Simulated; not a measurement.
Consider the cleavage of the B–B bond: `BB(C)BCl` + ethanol → `CCOBCl` + `BBC`.

Isolated molecules relaxed with PBE0-D4/def2-TZVP; ΔE leaves out vibrations. CCSD(T)/CBS adds triple-zeta CCSD(T) − MP2 to the extrapolated MP2 energy (def2 sets, frozen cores). DFT in def2-TZVPP. One conformer a species, not always the lowest.

CCSD(T)/CBS gives -148.7 kJ/mol.

Another level gave -150.7 kJ/mol. Which?
A. BLYP-D4/def2-TZVPP
B. CAM-B3LYP/def2-TZVPP
C. PBE/def2-TZVPP
D. CCSD(T)/def2-TZVPP

D. CCSD(T)/def2-TZVPP -150.7, PBE -138.0, BLYP-D4 -146.6, CAM-B3LYP -159.2 kJ/mol.

Largest T1 diagnostic among the species: 0.014.

From BLYP to BHLYP (50 % exact exchange), in def2-TZVPP and without D4, ΔE moves by −9.7 kJ/mol. Leaving LDA and LC-ωPBE aside and taking each functional with its dispersion term where it has one, the values, not all of them listed here, spread over 24.1 kJ/mol, from CAM-B3LYP-D4 to revPBE-D4. LDA lies −8.0 kJ/mol from PBE without D4. At CCSD(T), def2-SVP lies −18.4 kJ/mol from the extrapolated value and def2-TZVPP −2.0 kJ/mol.

CCSD(T)/CBS has its own doubt, a few kJ/mol and more with outer-core shells, so smaller differences from it don't rank the levels.

Wall-clock times of runs on species here (9 to 11 atoms): BLYP-D4/def2-TZVPP single point (4 runs), 0.95 to 2.2 s each; PBE0-D4/def2-TZVP vibrational analysis (4 runs), 63 s to 2.4 min each. They ran on 2 to 4 threads of Arm Neoverse V1 or Intel Xeon Platinum 8581C (where recorded). Some hosts were shared, and the program was a development build.
